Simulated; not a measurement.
Q: These are the eigenvalues of the occupied orbitals of an atom or ion with whole-number occupations (eV). Method: scalar-relativistic Kohn-Sham, PBE, spin-unpolarised, spherical densities, finite nucleus; Fermi nuclear charge, rms radius of each element as measured or else 0.836 A^(1/3) + 0.57 fm; computed with a radial shooting solver on a logarithmic mesh with Libxc functionals.

orbital  eigenvalue
1s        -93223.21
2s        -16837.09
2p        -14370.20
3s        -4096.023
3p        -3393.305
3d        -2696.793
4s        -962.1781
4p        -731.8638
4d        -471.4889
4f        -185.6774
5s        -184.2224
5p        -118.6662
5d         -45.6173
6s         -28.2026
6p         -15.6164
7s          -6.6537

Which element is it, and in what charge state? The configuration may be excited.

A: Z = 84, polonium, charge +1: Po+ in [Hg] 6p2 7s1. The list shows which subshells hold electrons but not how many an open one holds; the 1s level, -3425.9 hartree, gives Z - s = 82.8 by -(Z - s)^2/2, which with screening and relativity narrows Z to a few neighbours, and the depths of the outer levels then fix element, charge and occupations together.

Time and hardware: the calculation behind this needed 0.16 s (wall time) on one thread (processor not recorded).
